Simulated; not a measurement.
The radon ion Rn0.75+, 85.25 electrons, occupied as [Xe] 4f14 5d10 6p6 6s(up 0.75, down 0.5) (fractional occupations, a model configuration).

All-electron calculation, scalar-relativistic Kohn-Sham, PBE, spin-polarised, spherical densities, finite nucleus; Fermi nuclear charge, rms radius 5.6915 fm. Program: a radial shooting solver on a logarithmic mesh with Libxc functionals.

Energy parts (Ry):
part                        energy
total                  -47093.3665
kinetic                 53961.6489
electron-nucleus      -118068.4174
Hartree                 17851.7216
exchange-correlation     -838.3195

Orbitals (lengths in bohr, moments of r in powers of bohr):
| orbital | occ. | eigenvalue (Ry) | <r^2> |
|---|---|---|---|
| 1s up | 1 | -7244.042 | 0.0003153 |
| 1s down | 1 | -7244.041 | 0.0003153 |
| 2s up | 1 | -1319.760 | 0.004753 |
| 2s down | 1 | -1319.759 | 0.004753 |
| 2p up | 3 | -1119.693 | 0.004119 |
| 2p down | 3 | -1119.693 | 0.004119 |
| 3s up | 1 | -324.1472 | 0.03048 |
| 3s down | 1 | -324.1467 | 0.03048 |
| 3p up | 3 | -267.5432 | 0.03196 |
| 3p down | 3 | -267.5427 | 0.03196 |
| 3d up | 5 | -213.1784 | 0.02651 |
| 3d down | 5 | -213.1779 | 0.02651 |
| 4s up | 1 | -77.73681 | 0.1435 |
| 4s down | 1 | -77.73601 | 0.1435 |
| 4p up | 3 | -59.19448 | 0.1654 |
| 4p down | 3 | -59.19359 | 0.1654 |
| 4d up | 5 | -38.78276 | 0.1832 |
| 4d down | 5 | -38.78173 | 0.1832 |
| 4f up | 7 | -16.53668 | 0.1962 |
| 4f down | 7 | -16.53558 | 0.1962 |
| 5s up | 1 | -15.41136 | 0.6612 |
| 5s down | 1 | -15.40946 | 0.6612 |
| 5p up | 3 | -9.99795 | 0.8513 |
| 5p down | 3 | -9.99553 | 0.8509 |
| 5d up | 5 | -3.99920 | 1.319 |
| 5d down | 5 | -3.99372 | 1.317 |
| 6s up | 0.75 | -2.15012 | 3.773 |
| 6s down | 0.5 | -2.13601 | 3.781 |
| 6p up | 3 | -1.05778 | 6.252 |
| 6p down | 3 | -1.04728 | 6.295 |

The highest occupied level is 6p down at -14.249 eV. The density falls to 0.001 e/bohr^3 at r = 4.36 bohr. The electron density at the nucleus is 4.093e+06 e/bohr^3 (large components only). Summed over all electrons, <r^2> = 68.38 bohr^2, which gives a Langevin (diamagnetic) susceptibility term of -54.2 x 10^-6 cm^3/mol.

The calculation behind this took 0.38 s of wall time on one thread (processor not recorded).
